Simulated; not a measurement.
```yaml
crystal:
  periodic: [false, false, false]
  atoms:
    - {symbol: W, position_ang: [-0.215636, -0.229394, -0.313501]}
    - {symbol: S, position_ang: [-0.205133, -0.182946, 2.342136]}
    - {symbol: C, position_ang: [0.927565, 1.006096, 2.715753]}
    - {symbol: N, position_ang: [1.716058, 1.834817, 3.028432]}
    - {symbol: C, position_ang: [-0.234047, -0.277987, -2.301877]}
    - {symbol: O, position_ang: [-0.238958, -0.300578, -3.479035]}
    - {symbol: C, position_ang: [1.850822, -0.230016, -0.263332]}
    - {symbol: O, position_ang: [3.014026, -0.246092, -0.234478]}
    - {symbol: C, position_ang: [-2.269377, -0.237249, -0.254184]}
    - {symbol: O, position_ang: [-3.436737, -0.244816, -0.224675]}
    - {symbol: C, position_ang: [-0.225329, 1.837977, -0.301195]}
    - {symbol: O, position_ang: [-0.246273, 3.001331, -0.297410]}
    - {symbol: C, position_ang: [-0.216704, -2.282002, -0.228943]}
    - {symbol: O, position_ang: [-0.220269, -3.449130, -0.187680]}
basis:
  gaussian: {orbitals: def2-TZVPD}
magnetization: {spin_polarized: true, initial_magnetization: 1}
hamiltonian: {xc: pbe0, dispersion: d4}
scf: {omitted_lower_state_checks: [starts]}
output: {orbitals: {seedname: orbitals}}
```

```sh
$ dft run in.yaml --threads 4 --pin off --events-out ev --progress --plain --max-ram 6963MiB
```

(1) Does this run fit into the memory that it is given?

Results:

(1) No. It has 548 basis functions, and the program plans for 10 GiB where 7 GiB are given.

Run time: the PBE0-D4/def2-TZVPD single point behind this (14 atoms in its input) lasted 26 s of wall time on 4 threads of Arm Neoverse V1. The host was shared with other jobs. The program was a development build.
